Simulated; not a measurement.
Reactions of BH₃SZn (`B[S][ZnH]`).

Gas-phase electronic energies from the program, PBE0-D4/def2-TZVP geometries. CBS: MP2 limit from def2 TZ/QZ plus the TZ coupled-cluster correction, frozen cores. This one scheme is used for every species, atoms too. For atomizations the MP2-based limit and the directly extrapolated one differ by several kJ/mol either way, and by 10 to 25 for some Ge, Se and Sn compounds, so smaller differences from it don't rank the levels. Functionals use def2-TZVPP. No spin–orbit coupling; open shells (•) take unrestricted orbitals. Spin–orbit coupling would lower the free atoms: a little for B, S. Scalar relativity is left out up to krypton. Each species was taken in one conformer, which may not be the lowest.

| reaction | ωB97M-V (kJ/mol) | B2PLYP (kJ/mol) | PBE0-D4 (kJ/mol) | CCSD(T)/CBS(def2) (kJ/mol) |
| --- | --- | --- | --- | --- |
| `B[S][ZnH]` → B• + 3 H• + S• + Zn (atom) | 1655 | 1614 | 1645 | 1630 |
| `B[S][ZnH]` + `BNC` → `B[N](C)[ZnH]` + `BS` | 76 | 72 | 80 | 75 |
| `B[S][ZnH]` + NH₃ → `[NH2][ZnH]` + `BS` | 74 | 69 | 79 | 76 |
| `B[S][ZnH]` + CH₄ → `[CH3][ZnH]` + `BS` | 113 | 112 | 116 | 117 |
| `B[S][ZnH]` + CH₃NH₂ → `C[NH][ZnH]` + `BS` | 81 | 75 | 85 | 82 |
| `B[S][ZnH]` + `C[SiH2]N` → `C[SiH2][NH][ZnH]` + `BS` | 54 | 50 | 58 | 53 |
| `B[S][ZnH]` + fluoromethane → `F[CH2][ZnH]` + `BS` | 127 | 128 | 131 | 135 |

Largest T1 diagnostic: 0.017, for Zn (atom).

Wall-clock times of runs on species here (4 to 11 atoms): PBE0-D4/def2-TZVPP single point (14 runs), 0.25 to 3 s each; PBE0-D4/def2-TZVP vibrational analysis (13 runs), 1.7 s to 2.6 min each. They ran on 2 to 4 threads of various AMD EPYC, Arm Neoverse and Intel Xeon processors (where recorded). Some hosts were shared, so the times are rough. The program was a development build.
